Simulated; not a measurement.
AsBH6 (SMILES B.[AsH3]) moved off its minimum; all values from the program, cores frozen in correlated methods.
(charge 0, multiplicity 1)
```xyz
8

B      0.57073     1.35906     0.91628
H      1.74509     1.16063     1.01347
H      0.21309     2.36099     0.21143
H     -0.13164     1.23283     1.93229
As    -0.16901    -0.21992    -0.19347
H      0.48160    -0.50745    -1.59419
H     -1.58485    -0.40680    -0.51431
H      0.02363    -1.72454     0.38789
```

Problem. Give the forces (eV/Å), the total energy and the dipole at CCSD(T)/cc-pVTZ.

Solution. 
```tsv
atom	Fx	Fy	Fz
B1	-1.253	1.155	-0.010
H2	0.079	-0.098	-0.010
H3	0.437	-1.009	0.649
H4	0.545	0.113	-0.459
As5	1.747	-2.150	-0.235
H6	-0.552	0.234	0.843
H7	-0.913	0.164	-0.280
H8	-0.090	1.591	-0.498
```
Energy -2262.7189 hartree, dipole 3.84 D.
